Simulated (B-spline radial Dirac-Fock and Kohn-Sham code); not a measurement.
X-ray emission lines of Th³²⁺

System: thorium as Th³²⁺, configuration [Kr] 4d10 4f12.

Input file task.json (cfg lists n, l and occupation; rrms is the nuclear radius in fm):

```json
{"items": [{
  "Z": 90,
  "q": 32,
  "cfg": [[1, 0, 2], [2, 0, 2], [2, 1, 6], [3, 0, 2], [3, 1, 6], [3, 2, 10], [4, 0, 2], [4, 1, 6], [4, 2, 10], [4, 3, 12]],
  "A": 232,
  "rrms": 5.7848,
  "do": ["binding"]
}]}
```

Run with: `python xray_run.py task.json out`

Method: multi-electron Dirac-Fock with separately optimised hole states, Breit and Lamb-shift corrections added in first order. Computed with a B-spline atomic structure program. A line energy is the difference of two single-hole energies; the list is a selection of electric-dipole transitions between resolved j subshells. The model has no electron correlation.

```tsv
line	energy (eV)	wavelength (Å)
K-N3	108779.2	0.11398
K-N2	108565.4	0.11420
K-M3	105638.2	0.11737
K-M2	104849.7	0.11825
K-L3	93361.4	0.13280
K-L2	89965.5	0.13781
L1-N3	19595.0	0.63274
L1-N2	19381.1	0.63972
L2-N4	19067.8	0.65023
L2-N1	18441.8	0.67230
L1-M3	16454.0	0.75352
L2-M4	16227.4	0.76404
L3-N5	15712.4	0.78908
L3-N4	15671.9	0.79113
L1-M2	15665.4	0.79145
L3-N1	15045.9	0.82404
L2-M1	14533.0	0.85312
L3-M5	12991.3	0.95436
L3-M4	12831.5	0.96625
L3-M1	11137.1	1.1133
M3-N5	3435.6	3.6088
M5-N3	2426.5	5.1096
M4-N2	2372.5	5.2258
```
